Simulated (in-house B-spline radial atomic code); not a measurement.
Successive ionisation energies of nobelium; each step leads to the configuration of the next row (after the last: [He] 2s2 2p5). NIST's values go from ground level to ground level; the uncertainty of those that are theory runs from under 0.1 % in few-electron ions to several per cent in heavy many-electron ones. Computed with a radial B-spline atomic code at the basis-set limit: non-relativistic Hartree-Fock, average of the configuration, point nuclei.

This level leaves out relativity, spin-orbit splitting included, which matters for heavy ions.

```csv
ion,configuration,ionisation energy (eV),tabulated value (eV),tabulated kind,computed minus tabulated (eV),highest orbital,largest mean radius (bohr)
No76+,[Ar] 3d8,10095.0,10060,tabulated theory,35,3d,0.14711
No77+,[Ar] 3d7,10289.6,10270,tabulated theory,20,3d,0.14659
No78+,[Ar] 3d6,?,?,tabulated theory,?,?,?
No79+,[Ar] 3d5,10683.3,10660,tabulated theory,23,3d,0.14556
No80+,[Ar] 3d4,10882.3,11200,tabulated theory,-318,3d,0.14505
No81+,[Ar] 3d3,11082.7,11410,tabulated theory,-327,3d,0.14454
No82+,[Ar] 3d2,?,?,tabulated theory,?,?,?
No83+,[Ar] 3d1,11488.1,11840,tabulated theory,-352,3d,0.14354
No84+,[Ne] 3s2 3p6,12020.5,12420,tabulated theory,-399,3p,0.14304
No85+,[Ne] 3s2 3p5,12193.4,12600,tabulated theory,-407,3p,0.14267
No86+,[Ne] 3s2 3p4,12367.2,12800,tabulated theory,-433,3p,0.14231
No87+,[Ne] 3s2 3p3,12541.7,12980,tabulated theory,-438,3p,0.14194
No88+,[Ne] 3s2 3p2,12717.1,15000,tabulated theory,-2283,3p,0.14158
No89+,[Ne] 3s2 3p1,?,?,tabulated theory,?,?,?
No90+,[Ne] 3s2,13227.4,15600,tabulated theory,-2373,3s,0.14086
No91+,[Ne] 3s1,13400.7,15800,tabulated theory,-2399,3s,0.14046
No92+,[He] 2s2 2p6,30964.5,31700,tabulated theory,-736,2p,0.060782
```

Question: Fill in the row of No78+.

Answer: ionisation energy (eV): 10485.7; tabulated value (eV): 10470; computed minus tabulated (eV): 16; highest orbital: 3d; largest mean radius (bohr): 0.14607.

Question: Fill in the row of No82+.

Answer: ionisation energy (eV): 11284.7; tabulated value (eV): 11630; computed minus tabulated (eV): -345; highest orbital: 3d; largest mean radius (bohr): 0.14404.

Question: Fill in the row of No89+.

Answer: ionisation energy (eV): 12893.4; tabulated value (eV): 15200; computed minus tabulated (eV): -2307; highest orbital: 3p; largest mean radius (bohr): 0.14122.

Question: Where is the largest jump?

Answer: From No91+ to No92+, by a factor of 2.31 (13401 to 30964 eV); the highest orbital goes from 3s to 2p.

Timing: 18 timed runs behind this took 0.02 to 0.05 s of wall time each (median 0.03 s), on one thread (processor not recorded).
